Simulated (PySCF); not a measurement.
A side-by-side comparison of computed properties.

First species: C₅H₄FP.
SMILES: `FC1=CC=CP=C1`

Second species: C4H9NP2.
SMILES: `N#CCPCCP`

Levels: B3LYP/def2-SVPD for dipole moment, HOMO energy, LUMO energy, HOMO–LUMO gap, static isotropic polarisability and electronic spatial extent ⟨r²⟩ about the centre of nuclear charge; TDDFT B3LYP/def2-SVPD for lowest singlet excitation; TDA B3LYP/def2-SVPD for lowest triplet excitation (Tamm–Dancoff); GFN2-xTB for rotational constant A and rotational constant C. Geometries: GFN2-xTB. All species are isolated and taken at one optimised geometry, non-relativistic unless stated. Electronic properties by PySCF.

The conformers computed, where there is a choice (atom-mapped SMILES and torsion angles):
- `[N:1]#[C:2][CH2:3][PH:4][CH2:5][CH2:6][PH2:7]`: C2–C3–P4–C5 54°, C3–P4–C5–C6 -163°, P4–C5–C6–P7 -27°, H–P7–C6–C5 -72°, H–P7–C6–C5 -165°

```json
{"property": "dipole moment", "column X": "1.54 D", "column Y": "3.11 D"}
{"property": "HOMO energy", "column X": "-7.17 eV", "column Y": "-6.49 eV"}
{"property": "LUMO energy", "column X": "-1.92 eV", "column Y": "-0.69 eV"}
{"property": "HOMO–LUMO gap", "column X": "5.25 eV", "column Y": "5.80 eV"}
{"property": "lowest singlet excitation", "column X": "4.74 eV", "column Y": "5.20 eV"}
{"property": "lowest triplet excitation (Tamm–Dancoff)", "column X": "3.29 eV", "column Y": "4.21 eV"}
{"property": "static isotropic polarisability", "column X": "80.5 au", "column Y": "107.2 au"}
{"property": "electronic spatial extent ⟨r²⟩ about the centre of nuclear charge", "column X": "804 bohr²", "column Y": "1418 bohr²"}
{"property": "rotational constant A", "column X": "4.110 GHz", "column Y": "4.174 GHz"}
{"property": "rotational constant C", "column X": "1.356 GHz", "column Y": "0.796 GHz"}
```

**Question.** Which column belongs to which species?

**Answer.** Column X is the first species and column Y the second. The first has 11 atoms and 58 electrons, the second 16 and 70.

**Question.** How does each property change from the first species to the second?

**Answer.** dipole moment +1.57 D; HOMO energy +0.68 eV; LUMO energy +1.23 eV; HOMO–LUMO gap +0.55 eV; lowest singlet excitation +0.46 eV; lowest triplet excitation (Tamm–Dancoff) +0.92 eV; static isotropic polarisability +26.7 au; electronic spatial extent ⟨r²⟩ about the centre of nuclear charge +614 bohr²; rotational constant A +0.064 GHz; rotational constant C -0.560 GHz.

On the first: In wavenumbers S1 is 38300 cm⁻¹ (1 eV = 8065.54 cm⁻¹). The dipole matches unit charges of opposite sign 0.32 Å apart (1 e·Å = 4.8032 D).

On the second: S1 lies 0.60 eV below the HOMO–LUMO gap; its leading configuration is HOMO→LUMO, weight 0.96. The polarisability is 15.88 Å³ as a volume (1 au = 0.148185 Å³), or 1.53 au for each of the 70 electrons.

Cost: of two timed runs behind this (TDDFT B3LYP/def2-SVPD; inputs of 11 to 16 atoms), the shorter needed 24 s of wall time and the longer 40 s, on one thread of Arm Neoverse V1. The hosts were shared with other jobs.
